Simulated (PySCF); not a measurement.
How methods differ on the ionisation energy of At⁺

At⁺ [Xe] 4f14 5d10 6s2 6p4 (3P) → At²⁺ [Xe] 4f14 5d10 6s2 6p3 (4S), as a difference of total energies. All numbers are calculated (PySCF 2.14, scalar relativity by spin-free X2C-1e, in aug-cc-pVTZ-DK3 (9s8p6d3f, 84 functions)). Correlated levels: valence: [Xe] 4f14 5d10 frozen. The calculations carry no spin-orbit coupling.

```json
{"method": "UHF", "ionisation energy (eV)": "16.646"}
{"method": "MP2 (valence)", "ionisation energy (eV)": "17.266"}
{"method": "SCS-MP2 (valence)", "ionisation energy (eV)": "17.327"}
{"method": "CCSD (valence)", "ionisation energy (eV)": "17.388"}
{"method": "CCSD(T) (valence)", "ionisation energy (eV)": "17.411"}
```

Problem. How much does correlation contribute at CCSD(T) (valence)?

Solution. 17.411 − (16.646) = 0.765 eV, measured against UHF.

Spin-orbit coupling is strong in these open shells (close to jj coupling). The scalar numbers leave it out and a first-order estimate fails, so it can dominate the gap to the real levels.

Errors of the correlated levels include the incompleteness of this basis and the frozen core.

For comparison: 17.88 ± 0.02 eV (semi-empirical (NIST evaluation); NIST Atomic Spectra Database, ionization energies).
